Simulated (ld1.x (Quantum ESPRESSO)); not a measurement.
**Pseudopotential generation for zirconium (Zr): TM, PBE, scalar-relativistic.**

Input for ld1.x (Quantum ESPRESSO) 7.5:

```
&input
   title='Zr', zed=40., rel=1, dft='PBE', iswitch=3,
   config='[Kr] 4d2 5s1.5 5p0.5',
   nld=3, rlderiv=2.95, eminld=-6.0, emaxld=5.0, deld=0.02
 /
 &inputp
   pseudotype=2, tm=.true., lloc=0,
   nlcc=.true., new_core_ps=.true., rcore=0.75,
   file_pseudopw='Zr.UPF', file_wfcaegen='ae.wfc', file_wfcncgen='nc.wfc', file_beta='beta', file_chi='chi'
 /
3
4P  2  1   6.00   0.00  1.55  1.55  0.0
4D  3  2   2.00   0.00  2.70  2.70  0.0
4S  1  0   2.00   0.00  1.35  1.35  0.0
 &test
   configts(1)='4s2 4p6 4d2 5s1.5 5p0.5'
 /
```

Command:

```bash
ld1.x < Zr.in > Zr.out
```

Output (shortened: banner, matrices, multipoles, cross overlaps and the repeated all-electron block are left out):

```
Program LD1 v.7.5
     --------------------------- All-electron run ----------------------------

     Zr
     scalar relativistic calculation

     atomic number is 40.00
     dft =PBE   lsd =0 sic =0 latt =0  beta=0.20 tr2=1.0E-14
     Exchange-correlation= PBE
                           (   1   4   3   4   0   0   0)
     mesh =1225 r(mesh) = 100.59681 a.u. xmin = -7.00 dx = 0.01250
     1 Ry =  13.60569312 eV, c = 137.03599908

     n l     nl                  e(Ry)          e(Ha)          e(eV)
     1 0     1S 1( 2.00)     -1310.1708      -655.0854    -17825.7815
     2 0     2S 1( 2.00)      -181.5764       -90.7882     -2470.4733
     2 1     2P 1( 6.00)      -161.9237       -80.9618     -2203.0840
     3 0     3S 1( 2.00)       -29.7966       -14.8983      -405.4032
     3 1     3P 1( 6.00)       -23.3939       -11.6969      -318.2901
     4 0     4S 1( 2.00)        -4.0526        -2.0263       -55.1381
     4 1     4P 1( 6.00)        -2.4323        -1.2161       -33.0931
     3 2     3D 1(10.00)       -12.8872        -6.4436      -175.3390
     4 2     4D 1( 2.00)        -0.3044        -0.1522        -4.1414
     5 0     5S 1( 1.50)        -0.3538        -0.1769        -4.8142
     5 1     5P 1( 0.50)        -0.1302        -0.0651        -1.7717

     final scf error:  4.2E-15 reached in  24 iterations

     Etot =   -7196.956350 Ry,   -3598.478175 Ha,  -97919.579511 eV

     Ekin =    7400.066262 Ry,    3700.033131 Ha,  100683.030656 eV
     Encl =  -17327.433293 Ry,   -8663.716647 Ha, -235751.739998 eV
     Eh   =    2958.152075 Ry,    1479.076038 Ha,   40247.709345 eV
     Exc  =    -227.741394 Ry,    -113.870697 Ha,   -3098.579514 eV

     normalization and overlap integrals

     s(1S/1S) =  1.000000  <r> =   0.0371  <r2> =    0.0019  r(max) =   0.0241
     s(2S/2S) =  1.000000  <r> =   0.1626  <r2> =    0.0312  r(max) =   0.1368
     s(2P/2P) =  1.000000  <r> =   0.1417  <r2> =    0.0245  r(max) =   0.1093
     s(3S/3S) =  1.000000  <r> =   0.4585  <r2> =    0.2410  r(max) =   0.4060
     s(3P/3P) =  1.000000  <r> =   0.4621  <r2> =    0.2489  r(max) =   0.4010
     s(4S/4S) =  1.000000  <r> =   1.2128  <r2> =    1.6685  r(max) =   1.0764
     s(4P/4P) =  1.000000  <r> =   1.3681  <r2> =    2.1489  r(max) =   1.1748
     s(3D/3D) =  1.000000  <r> =   0.4525  <r2> =    0.2477  r(max) =   0.3495
     s(4D/4D) =  1.000000  <r> =   2.2611  <r2> =    6.3841  r(max) =   1.5859
     s(5S/5S) =  1.000000  <r> =   3.6921  <r2> =   15.5616  r(max) =   3.1147
     s(5P/5P) =  1.000000  <r> =   5.0705  <r2> =   29.8919  r(max) =   4.1005

     ------------------------ End of All-electron run ------------------------

     --------------------- Generating NC pseudopotential ---------------------

      Generating local pot.: lloc=0, matching radius rcloc =   1.3500

      Computing core charge for nlcc:

       r > 0.76 : true rho core
      Core charge pseudized with two Bessel functions
      Integrated core pseudo-charge :  18.22

      Wfc   4P  rcut= 1.547  Using Troullier-Martins method

      Wfc   4D  rcut= 2.681  Using Troullier-Martins method

     ------------------- End of pseudopotential generation -------------------

     Computing logarithmic derivative in   2.94436
     Computing logarithmic derivative in   2.94436
     Computing the partial wave expansion
       no projector for channel:   0
     R is outside the sphere for l=    1 j= 0.00
     R is outside the sphere for l=    2 j= 0.00

     ---------------------- Testing the pseudopotential ----------------------

     Zr
     scalar relativistic calculation

     atomic number is 40.00   valence charge is 12.00
     dft =PBE   lsd =0 sic =0 latt =0  beta=0.20 tr2=1.0E-14
     mesh =1225 r(mesh) = 100.59681 xmin = -7.00 dx = 0.01250

     n l     nl             e AE (Ry)        e PS (Ry)    De AE-PS (Ry)
     1 0     4S   1( 2.00)       -4.05258       -4.05261        0.00003
     2 1     4P   1( 6.00)       -2.43230       -2.43232        0.00002
     3 2     4D   1( 2.00)       -0.30439       -0.30439        0.00000
     2 0     5S   1( 1.50)       -0.35384       -0.36050        0.00666  !
     3 1     5P   1( 0.50)       -0.13022       -0.13322        0.00300

     eps = 8.1E-15  iter = 19

     Etot =   -7196.956350 Ry,   -3598.478175 Ha,  -97919.579511 eV
     Etotps =  -153.677063 Ry,     -76.838532 Ha,   -2090.882965 eV

     Ekin =      28.132265 Ry,      14.066132 Ha,     382.758958 eV
     Encl =    -180.777658 Ry,     -90.388829 Ha,   -2459.605343 eV
     Ehrt =      73.058050 Ry,      36.529025 Ha,     994.005408 eV
     Ecxc =     -73.116452 Ry,     -36.558226 Ha,    -994.800006 eV
     (Ecc =     -59.450806 Ry,     -29.725403 Ha,    -808.869426 eV)
     Epseu=      -0.973268 Ry,      -0.486634 Ha,     -13.241981 eV

     ---------------------- End of pseudopotential test ----------------------
```

ld1.x takes every shell without a wave as core, so the model core holds the 5p, 5s electrons as well and exchange and correlation see them twice. This cancels in the reference configuration, but the file is broken for other ones, and its errors say nothing about a proper core correction.

Generation and configuration tests took about 1.4 s on one core of a shared server CPU.

Transferability test of the new file with ld1.x, input:

```
&input
   title='Zr', zed=40., rel=1, dft='PBE', iswitch=2,
   config='[Kr] 4d2 5s1.5 5p0.5'
 /
 &test
   file_pseudo='Zr.UPF', nconf=8,
   configts(1)='4s2 4p6 4d2 5s1.5 5p0.5',
   configts(2)='4s2 4p6 4d2 5s2 5p0',
   configts(3)='4s2 4p6 4d2 5s1 5p0',
   configts(4)='4s2 4p6 4d2 5s0 5p0',
   configts(5)='4s2 4p6 4d1 5s2 5p0',
   configts(6)='4s2 4p6 4d2 5s0 5p2',
   configts(7)='4s2 4p6 4d2.5 5s1.5 5p0',
   configts(8)='4s2 4p5 4d2 5s2 5p0'
 /
```

```bash
ld1.x < Zr.test.in > Zr.test.out
```

Pseudopotential blocks of its output, shortened (energy terms left out):

```
     ---------------------- Testing the pseudopotential ----------------------

     n l     nl             e AE (Ry)        e PS (Ry)    De AE-PS (Ry)
     1 0     4S   1( 2.00)       -4.05258       -4.05261        0.00003
     2 1     4P   1( 6.00)       -2.43230       -2.43232        0.00002
     3 2     4D   1( 2.00)       -0.30439       -0.30439        0.00000
     2 0     5S   1( 1.50)       -0.35384       -0.36050        0.00666  !
     3 1     5P   1( 0.50)       -0.13022       -0.13322        0.00300

     eps = 9.4E-15  iter = 19

     Etot =   -7196.956350 Ry,   -3598.478175 Ha,  -97919.579511 eV
     Etotps =  -153.677063 Ry,     -76.838532 Ha,   -2090.882965 eV

     ---------------------- End of pseudopotential test ----------------------

          ---------------------- Testing the pseudopotential ----------------------

     n l     nl             e AE (Ry)        e PS (Ry)    De AE-PS (Ry)
     1 0     4S   1( 2.00)       -4.00601       -4.00740        0.00139
     2 1     4P   1( 6.00)       -2.38587       -2.38734        0.00147
     3 2     4D   1( 2.00)       -0.26451       -0.26548        0.00097
     2 0     5S   1( 2.00)       -0.32628       -0.33319        0.00692  !
     3 1     5P   1( 0.00)       -0.10799       -0.11303        0.00504  !

     eps = 3.9E-15  iter = 16

     Etot =   -7197.066779 Ry,   -3598.533389 Ha,  -97921.081979 eV
     Etotps =  -153.788955 Ry,     -76.894478 Ha,   -2092.405331 eV
     dEtot_ae =      -0.110429 Ry
     dEtot_ps =      -0.111892 Ry,   Delta E=       0.001462 Ry

     ---------------------- End of pseudopotential test ----------------------

          ---------------------- Testing the pseudopotential ----------------------

     n l     nl             e AE (Ry)        e PS (Ry)    De AE-PS (Ry)
     1 0     4S   1( 2.00)       -4.49658       -4.51300        0.01642  !
     2 1     4P   1( 6.00)       -2.87681       -2.89229        0.01548  !
     3 2     4D   1( 2.00)       -0.73368       -0.74894        0.01526  !
     2 0     5S   1( 1.00)       -0.73090       -0.76094        0.03004  !
     3 1     5P   1( 0.00)       -0.46021       -0.49011        0.02990  !

     eps = 6.5E-15  iter = 17

     Etot =   -7196.542213 Ry,   -3598.271106 Ha,  -97913.944892 eV
     Etotps =  -153.246604 Ry,     -76.623302 Ha,   -2085.026263 eV
     dEtot_ae =       0.414137 Ry
     dEtot_ps =       0.430460 Ry,   Delta E=      -0.016323 Ry

     ---------------------- End of pseudopotential test ----------------------

          ---------------------- Testing the pseudopotential ----------------------

     n l     nl             e AE (Ry)        e PS (Ry)    De AE-PS (Ry)
     1 0     4S   1( 2.00)       -5.07046       -5.09999        0.02953  !
     2 1     4P   1( 6.00)       -3.44852       -3.47646        0.02794  !
     3 2     4D   1( 2.00)       -1.27152       -1.30093        0.02942  !
     2 0     5S   1( 0.00)       -1.17881       -1.23550        0.05670  !
     3 1     5P   1( 0.00)       -0.85757       -0.92087        0.06330  !

     eps = 7.1E-15  iter = 20

     Etot =   -7195.591120 Ry,   -3597.795560 Ha,  -97901.004620 eV
     Etotps =  -152.251562 Ry,     -76.125781 Ha,   -2071.488037 eV
     dEtot_ae =       1.365229 Ry
     dEtot_ps =       1.425501 Ry,   Delta E=      -0.060272 Ry

     ---------------------- End of pseudopotential test ----------------------

          ---------------------- Testing the pseudopotential ----------------------

     n l     nl             e AE (Ry)        e PS (Ry)    De AE-PS (Ry)
     1 0     4S   1( 2.00)       -4.72646       -4.72549       -0.00096
     2 1     4P   1( 6.00)       -3.09150       -3.09230        0.00080
     3 2     4D   1( 1.00)       -0.88850       -0.89185        0.00335
     2 0     5S   1( 2.00)       -0.81192       -0.83056        0.01865  !
     3 1     5P   1( 0.00)       -0.51719       -0.53604        0.01886  !

     eps = 4.8E-15  iter = 20

     Etot =   -7196.503510 Ry,   -3598.251755 Ha,  -97913.418318 eV
     Etotps =  -153.222950 Ry,     -76.611475 Ha,   -2084.704441 eV
     dEtot_ae =       0.452839 Ry
     dEtot_ps =       0.454113 Ry,   Delta E=      -0.001274 Ry

     ---------------------- End of pseudopotential test ----------------------

          ---------------------- Testing the pseudopotential ----------------------

     n l     nl             e AE (Ry)        e PS (Ry)    De AE-PS (Ry)
     1 0     4S   1( 2.00)       -4.18159       -4.17635       -0.00523  !
     2 1     4P   1( 6.00)       -2.56038       -2.55492       -0.00546  !
     3 2     4D   1( 2.00)       -0.41200       -0.40840       -0.00360
     2 0     5S   1( 0.00)       -0.42378       -0.42957        0.00579  !
     3 1     5P   1( 2.00)       -0.18633       -0.18449       -0.00184

     eps = 1.2E-15  iter = 18

     Etot =   -7196.610065 Ry,   -3598.305033 Ha,  -97914.868074 eV
     Etotps =  -153.322252 Ry,     -76.661126 Ha,   -2086.055511 eV
     dEtot_ae =       0.346284 Ry
     dEtot_ps =       0.354811 Ry,   Delta E=      -0.008527 Ry

     ---------------------- End of pseudopotential test ----------------------

          ---------------------- Testing the pseudopotential ----------------------

     n l     nl             e AE (Ry)        e PS (Ry)    De AE-PS (Ry)
     1 0     4S   1( 2.00)       -3.92356       -3.93019        0.00663  !
     2 1     4P   1( 6.00)       -2.30875       -2.31454        0.00578  !
     3 2     4D   1( 2.50)       -0.21388       -0.21795        0.00407
     2 0     5S   1( 1.50)       -0.30267       -0.31246        0.00979  !
     3 1     5P   1( 0.00)       -0.09608       -0.10327        0.00719  !

     eps = 2.6E-15  iter = 17

     Etot =   -7197.029014 Ry,   -3598.514507 Ha,  -97920.568163 eV
     Etotps =  -153.748201 Ry,     -76.874101 Ha,   -2091.850845 eV
     dEtot_ae =      -0.072665 Ry
     dEtot_ps =      -0.071138 Ry,   Delta E=      -0.001527 Ry

     ---------------------- End of pseudopotential test ----------------------

          ---------------------- Testing the pseudopotential ----------------------

     n l     nl             e AE (Ry)        e PS (Ry)    De AE-PS (Ry)
     1 0     4S   1( 2.00)       -4.88249       -4.88770        0.00521  !
     2 1     4P   1( 5.00)       -3.22951       -3.23481        0.00530  !
     3 2     4D   1( 2.00)       -0.97324       -0.97348        0.00023
     2 0     5S   1( 2.00)       -0.83676       -0.85570        0.01894  !
     3 1     5P   1( 0.00)       -0.52961       -0.54960        0.01998  !

     eps = 5.9E-15  iter = 18

     Etot =   -7194.274280 Ry,   -3597.137140 Ha,  -97883.088095 eV
     Etotps =  -150.991464 Ry,     -75.495732 Ha,   -2054.343524 eV
     dEtot_ae =       2.682070 Ry
     dEtot_ps =       2.685599 Ry,   Delta E=      -0.003530 Ry

     ---------------------- End of pseudopotential test ----------------------
```
